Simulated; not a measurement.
Reactions of BH$_{7}$Si$_{2}$, SMILES `B[SiH2][SiH3]`.

Isolated molecules relaxed with PBE0-D4/def2-TZVP; ΔE leaves out vibrations. CBS: MP2 limit from def2 TZ/QZ plus the TZ coupled-cluster correction, frozen cores. This one scheme is used for every species. Functionals use def2-TZVPP. Elements past krypton have def2 core potentials. For Ga, I outer-core shells are correlated without core-valence functions, which leaves a few kJ/mol of doubt a bond. Scalar relativity is left out up to krypton. Each species was taken in one conformer, which may not be the lowest. Close contacts that the SMILES don't draw, and that count in the energies: Cl···B 2.22 Å in `B[SiH2]CCl`.

| reaction | PBE-D4 (eV) |
| --- | --- |
| `B[SiH2][SiH3]` + `CCO` → `B[SiH2]OCC` + SiH₄ | -0.52 |
| `B[SiH2][SiH3]` + HI → `[SiH3][SiH2]I` + BH₃ | -0.82 |
| `B[SiH2][SiH3]` + `CCl` → `B[SiH2]CCl` + SiH₄ | 0.20 |
| `B[SiH2][SiH3]` + CH₃SH → `CS[SiH2][SiH3]` + BH₃ | -0.55 |
| `B[SiH2][SiH3]` + NH₃ → `N[SiH2][SiH3]` + BH₃ | -0.25 |
| `B[SiH2][SiH3]` + `[CH3][GaH2]` → `[SiH3][SiH2][CH2][GaH2]` + BH₃ | -0.04 |
| `B[SiH2][SiH3]` + `[OH][AlH][CH2]S` → `B[O][AlH][CH2]S` + `[SiH3][SiH3]` | -1.49 |
| `B[SiH2][SiH3]` + `N[SiH2]F` → `B[SiH2]N[SiH2]F` + SiH₄ | -0.18 |
| `B[SiH2][SiH3]` + `CC(C)N` → `BNC(C)C` + `[SiH3][SiH3]` | -1.73 |
| `B[SiH2][SiH3]` + `C[SiH](C)C` → `B[Si](C)(C)C` + `[SiH3][SiH3]` | 0.21 |

(1) Give the CCSD(T)/CBS values in the same order. (Estimate.)

Largest T1 diagnostic: 0.014, for `B[SiH2][SiH3]`.

Answers

(1) The calculation gave: -0.78, -1.02, 0.19, -0.68, -0.45, -0.21, -1.59, -0.36, -1.77, 0.17 eV.

Wall-clock times of runs on species here (2 to 16 atoms): PBE-D4/def2-TZVPP single point (24 runs), 0.4 to 6 s each; PBE0-D4/def2-TZVP vibrational analysis (20 runs), 3.5 s to 4.7 min each. They ran on 2 to 4 threads of various AMD EPYC, Arm Neoverse and Intel Xeon processors (where recorded). Some hosts were shared, so the times are rough. The program was a development build.
